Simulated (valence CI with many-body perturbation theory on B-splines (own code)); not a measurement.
Level structure of Fr73+

Calculated by relativistic CI+MBPT: four valence electrons over a frozen Dirac-Fock core [Ne], a basis of 11 s, 11 p, 10 d, 8 f, 5 g, 2 h functions for each j, with the one-electron correlation potential Σ1, the two-electron term Σ2, the three-electron term Σ3, Breit, model QED; selected CI, second order for the rest, scaled by the run's own slope (own B-spline code, finite nucleus).

The last digits are not significant, and no measured levels were compared; by estimate large intervals hold to a few tenths of a per cent, small ones and those within an open d or f shell to about a per cent. Among the levels kept, up to 590 cm⁻¹ of a level comes from second order outside the variational space, and about a tenth of that is noise between levels of different J, which matters for small intervals.

Levels 136 to 165 of 165, with energies above the lowest level, (3s^2 3p1/2^2) J=0. "Leading %" is the weight of the configuration and term that name the level; weights of strongly mixed levels are sums over their largest components and can fall short, so below about 35 % the name and the second component can differ from the true leading terms, or belong to a minority configuration. In the jj column 3d3/2^4 stands for four electrons in 3d with j = 3/2.

| No. | Configuration | Term | J | E (Ry) | Leading % | Second component | g | Leading jj |
| --- | --- | --- | --- | --- | --- | --- | --- | --- |
| 136 | 3s 3p2 3d | 3P | 0 | 222.34 | 66 | 29 % 3s 3p2 3d 1S |  | 3s 3p3/2^2 3d5/2 (95 %) |
| 137 | 3s 3p2 3d | 3P | 1 | 222.95 | 42 | 19 % 3s 3p2 3d 3S | 1.478 | 3s 3p3/2^2 3d5/2 (98 %) |
| 138 | 3s 3p2 3d | 3D | 3 | 223.01 | 42 | 21 % 3s 3p2 3d 1F | 1.222 | 3s 3p3/2^2 3d5/2 (98 %) |
| 139 | 3s 3p2 3d | 3D | 3 | 224.57 | 75 | 6 % 3s 3p2 3d 3F | 1.290 | 3s 3p3/2^2 3d5/2 (99 %) |
| 140 | 3s 3p2 3d | 3P | 2 | 224.64 | 32 | 30 % 3s 3p2 3d 3D | 1.297 | 3s 3p3/2^2 3d5/2 (97 %) |
| 141 | 3s 3p2 3d | 3F | 4 | 224.89 | 61 | 17 % 3s 3p2 3d 1G | 1.170 | 3s 3p3/2^2 3d5/2 (99 %) |
| 142 | 3p3 3d | 3F° | 2 | 225.63 | 40 | 18 % 3p3 3d 3D° | 0.993 | 3p1/2 3p3/2^2 3d3/2 (85 %) |
| 143 | 3s 3p2 3d | 3D | 3 | 225.81 | 51 | 18 % 3s 3p2 3d 1F | 1.254 | 3s 3p3/2^2 3d5/2 (98 %) |
| 144 | 3s 3p2 3d | 1D | 2 | 225.91 | 45 | 28 % 3s 3p2 3d 3D | 1.079 | 3s 3p3/2^2 3d5/2 (98 %) |
| 145 | 3p3 3d | 5D° | 1 | 226.08 | 40 | 39 % 3p3 3d 3D° | 1.002 | 3p1/2 3p3/2^2 3d3/2 (92 %) |
| 146 | 3p3 3d | 5D° | 0 | 226.56 | 50 | 22 % 3p3 3d 1S° |  | 3p1/2 3p3/2^2 3d3/2 (92 %) |
| 147 | 3p3 3d | 3F° | 3 | 226.83 | 32 | 29 % 3p3 3d 3G° | 1.050 | 3p1/2 3p3/2^2 3d3/2 (92 %) |
| 148 | 3s 3p2 3d | 1P | 1 | 227.06 | 35 | 29 % 3s 3p2 3d 3P | 1.052 | 3s 3p3/2^2 3d5/2 (98 %) |
| 149 | 3p3 3d | 3G° | 4 | 227.09 | 44 | 34 % 3p3 3d 1G° | 1.040 | 3p1/2 3p3/2^2 3d3/2 (88 %) |
| 150 | 3s 3p2 3d | 1D | 2 | 228.17 | 35 | 26 % 3s 3p2 3d 3P | 1.113 | 3s 3p3/2^2 3d5/2 (97 %) |
| 151 | 3p3 3d | 5D° | 2 | 228.36 | 21 | 12 % 3p3 3d 1D° | 1.140 | 3p1/2 3p3/2^2 3d3/2 (71 %) |
| 152 | 3s 3p 3d2 | 5D° | 1 | 228.59 | 20 | 17 % 3p3 3d 3P° | 1.240 | 3s 3p3/2 3d3/2^2 (56 %) |
| 153 | 3p3 3d | 3F° | 2 | 228.94 | 48 | 14 % 3p3 3d 1D° | 0.873 | 3p1/2 3p3/2^2 3d3/2 (74 %) |
| 154 | 3p3 3d | 3D° | 3 | 229.00 | 17 | 14 % 3p3 3d 1F° | 1.139 | 3p1/2 3p3/2^2 3d3/2 (65 %) |
| 155 | 3s 3p 3d2 | 5D° | 0 | 230.14 | 71 | 20 % 3s 3p 3d2 3P° |  | 3s 3p3/2 3d3/2^2 (92 %) |
| 156 | 3p3 3d | 3S° | 1 | 230.69 | 15 | 13 % 3p3 3d 3D° | 1.081 | 3p1/2 3p3/2^2 3d3/2 (60 %) |
| 157 | 3s 3p 3d2 | 5F° | 3 | 230.72 | 18 | 15 % 3s 3p 3d2 5G° | 1.091 | 3s 3p3/2 3d3/2^2 (78 %) |
| 158 | 3s 3p 3d2 | 5F° | 2 | 231.04 | 20 | 13 % 3s 3p 3d2 5D° | 1.144 | 3s 3p3/2 3d3/2^2 (60 %) |
| 159 | 3s 3p 3d2 | 3F° | 4 | 231.14 | 26 | 22 % 3s 3p 3d2 3G° | 1.150 | 3s 3p3/2 3d3/2^2 (87 %) |
| 160 | 3p3 3d | 3D° | 1 | 231.45 | 23 | 19 % 3s 3p 3d2 5D° | 1.028 | 3p1/2 3p3/2^2 3d3/2 (66 %) |
| 161 | 3s 3p 3d2 | 3P° | 2 | 233.18 | 26 | 18 % 3s 3p 3d2 5P° | 1.510 | 3s 3p3/2 3d3/2^2 (80 %) |
| 162 | 3s 3p 3d2 | 3D° | 1 | 234.19 | 39 | 13 % 3s 3p 3d2 1P° | 0.815 | 3s 3p3/2 3d3/2^2 (81 %) |
| 163 | 3s 3p 3d2 | 3F° | 2 | 234.39 | 43 | 14 % 3s 3p 3d2 1D° | 0.879 | 3s 3p3/2 3d3/2^2 (87 %) |
| 164 | 3s 3p 3d2 | 3G° | 3 | 234.82 | 41 | 14 % 3s 3p 3d2 1F° | 0.961 | 3s 3p3/2 3d3/2^2 (80 %) |
| 165 | 3s 3p 3d2 | 3P° | 1 | 237.30 | 20 | 17 % 3s 3p 3d2 3D° | 1.055 | 3s 3p3/2 3d3/2^2 (82 %) |

The run behind this took 2 min on one thread of AMD EPYC 7R43 (Zen 3). The host was shared with other jobs.
